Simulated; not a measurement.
The numbers below are computed, except where a source is named.
Bk-, configuration [Rn] 5f10 7s2. Code: a radial shooting solver on a logarithmic mesh with Libxc functionals. Model: scalar-relativistic Kohn-Sham, PBEsol, spin-polarised, spherical densities, finite nucleus; open shells are filled with parallel spins first (spin-orbit coupling, left out, can overturn this in heavy ions); Fermi nuclear charge, rms radius 5.82 fm (estimated from 0.836 A^(1/3) + 0.57 fm); hard spherical wall at 4 bohr.

Unscreened Slater integrals over Kohn-Sham orbitals (hartree). They are taken over the spin-up orbitals. Empty in this configuration: 6d.

integral      value
F0(7s,7s)   0.35781
F0(7s,5f)   0.42768
G3(7s,5f)  0.047559
F0(7s,6p)   0.40345
G1(7s,6p)  0.070271
F0(7s,6d)   0.37315
G2(7s,6d)   0.15510
F0(5f,5f)   0.71831
F2(5f,5f)   0.34534
F4(5f,5f)   0.22179
F6(5f,5f)   0.16156
F0(5f,6p)   0.58370
F2(5f,6p)   0.25858
G2(5f,6p)   0.18253
G4(5f,6p)   0.13105
F0(5f,6d)   0.46410
F2(5f,6d)   0.16634
F4(5f,6d)  0.091951
G1(5f,6d)   0.10974
G3(5f,6d)  0.080521
G5(5f,6d)  0.060049
F0(6p,6p)   0.52326
F2(6p,6p)   0.28506
F0(6p,6d)   0.44018
F2(6p,6d)   0.22329
G1(6p,6d)   0.24937
G3(6p,6d)   0.15836
F0(6d,6d)   0.39785
F2(6d,6d)   0.23098
F4(6d,6d)   0.16036

Derived for the open shells (J is the average intra-shell exchange parameter used in DFT+U). 5f: F4/F2 = 0.642, F6/F2 = 0.468, J = (286 F2 + 195 F4 + 250 F6)/6435 = 0.02835 hartree.

Timing: the run behind this took 0.42 s of wall time on one thread (processor not recorded).
